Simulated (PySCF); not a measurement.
Job file and geometry (Å, from GFN2-xTB) of an NMR shielding run on `InChI=1S/C3H10OSeSi/c1-3(2)4-6-5/h3,5H,6H2,1-2H3`, PySCF, GIAO PBE0/pcSseg-1 NMR shielding, non-relativistic, gas phase; density fitting, a coarse starting grid and PySCF grid level 2 are the driver's defaults:

```
$ OMP_NUM_THREADS=1 python probes_run.py task.json out

{"job": {"kind": "nmr", "xc": "PBE0", "basis": "pcSseg-1"}, "charge": 0, "multiplicity": 1}
C     -1.088179    -0.449581     1.173150
C     -0.543709     0.453063     0.073734
C     -1.654552     1.199680    -0.653169
O      0.169796    -0.304837    -0.875707
Si     1.621548    -0.976376    -0.770493
Se     2.912915     0.364966     0.580286
H     -1.654339     0.136409     1.891583
H     -1.735494    -1.208208     0.739039
H     -0.266499    -0.942095     1.688725
H      0.153067     1.182407     0.520789
H     -2.369562     0.490983    -1.063880
H     -1.236386     1.782804    -1.469281
H     -2.165160     1.867210     0.034935
H      1.605243    -2.292143    -0.135272
H      2.109996    -0.943737    -2.136036
H      4.133714    -0.351601     0.390184
```

Question: What does the program print?

Answer: 
```
coarse grid: 59184 points
cycle   1  E = -2885.6332294983  dE = -4.394e-01  |g| = 9.491e-01  |ddm| = 3.529e+00
cycle   2  E = -2885.5038959987  dE =  1.293e-01  |g| = 1.146e+00  |ddm| = 1.531e+00
cycle   3  E = -2885.7269095413  dE = -2.230e-01  |g| = 2.701e-01  |ddm| = 1.204e+00
cycle   4  E = -2885.7389762039  dE = -1.207e-02  |g| = 5.204e-02  |ddm| = 2.203e-01
cycle   5  E = -2885.7395205141  dE = -5.443e-04  |g| = 1.476e-02  |ddm| = 4.972e-02
cycle   6  E = -2885.7395691024  dE = -4.859e-05  |g| = 2.255e-03  |ddm| = 1.204e-02
cycle   7  E = -2885.7395697329  dE = -6.305e-07  |g| = 5.696e-04  |ddm| = 2.230e-03
final grid: 123552 points
cycle   8  E = -2885.7395700176  dE = -5.459e-08  |g| = 5.953e-04  |ddm| = 1.919e-03
cycle   9  E = -2885.7395700027  dE =  1.488e-08  |g| = 6.779e-04  |ddm| = 1.166e-03
cycle  10  E = -2885.7395700889  dE = -8.613e-08  |g| = 3.891e-05  |ddm| = 5.875e-04
cycle  11  E = -2885.7395700893  dE = -3.993e-10  |g| = 1.163e-05  |ddm| = 5.168e-05
converged SCF energy = -2885.7395700893

GIAO shielding tensors (ppm)
atom      isotropic    diamagn.    paramagn.     s11        s22        s33       span
  0 C      161.429     249.861     -88.433    147.100    151.880    185.307     38.207
  1 C      116.125     242.937    -126.811     88.785    104.506    155.086     66.301
  2 C      159.685     246.957     -87.272    141.153    151.115    186.786     45.633
  3 O      277.902     398.664    -120.762    233.333    295.057    305.315     71.981
  4 Si     366.333     879.518    -513.184    328.170    352.901    417.929     89.759
  5 Se    2252.666    3002.858    -750.193   2003.131   2099.753   2655.114    651.983
  6 H       30.669      30.400       0.268     26.717     28.057     37.233     10.515
  7 H       30.551      30.839      -0.288     27.782     28.274     35.596      7.814
  8 H       29.992      31.416      -1.424     24.882     30.571     34.523      9.641
  9 H       27.679      32.689      -5.010     22.713     28.935     31.387      8.674
 10 H       30.389      29.691       0.698     27.237     28.531     35.398      8.160
 11 H       30.098      29.561       0.537     25.749     28.463     36.081     10.331
 12 H       30.712      29.321       1.390     26.689     28.160     37.287     10.598
 13 H       25.560      29.303      -3.743     21.153     24.232     31.295     10.142
 14 H       25.977      28.930      -2.953     21.309     24.509     32.113     10.804
 15 H       32.190      30.141       2.049     22.630     25.085     48.855     26.225
```

Relativistic effects, spin–orbit coupling among them, are left out; they matter for Se and for the light atoms bonded to it.

Size and cost of the density-fitted run: 183 basis functions, 27 s wall time on 1 thread of an Arm Neoverse V1, shared host; peak memory 0.89 GiB.
